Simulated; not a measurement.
The numbers below are computed, except where a source is named.
Fractional charge and spin in the 6p shell of radon: the spin-up occupation runs from 1 to 2 and the spin-down occupation from 1 to 2; the fullest corner is Rn2+, [Hg] 6p(up 2, down 2). Level of theory: scalar-relativistic Kohn-Sham, LDA (Slater exchange, Perdew-Wang correlation), spin-polarised, spherical densities, finite nucleus; Fermi nuclear charge, rms radius of each element as measured or else 0.836 A^(1/3) + 0.57 fm (a radial shooting solver on a logarithmic mesh with Libxc functionals). Energy (eV) minus the two flat planes that join the four corners (they meet along the diagonal where the two added fractions sum to one electron); zero is where a piecewise linear energy would lie.

down \ up       1    1.25     1.5    1.75       2
1           0.000  -0.930  -1.237  -0.925   0.000
1.25       -0.930  -1.191  -0.836   0.129  -0.877
1.5        -1.237  -0.836   0.172  -0.794  -1.165
1.75       -0.925   0.129  -0.794  -1.125  -0.871
2           0.000  -0.877  -1.165  -0.871   0.000

Corners above the fullest one (they belong to Rn3+ and the next ion): (up 2, down 1) 29.823 eV, (up 1, down 2) 29.823 eV, (up 1, down 1) 69.947 eV. With half an added electron in each spin the energy lies 0.172 eV from the planes, and with half an added electron in spin up alone -1.237 eV. The planes are only a guide here: the flat-plane condition holds for ground states with one frontier orbital, while this shell is degenerate and averaged over m.

Cost: 15 timed runs behind this needed 0.36 to 0.38 s of wall time each (median 0.37 s), on one thread (processor not recorded).
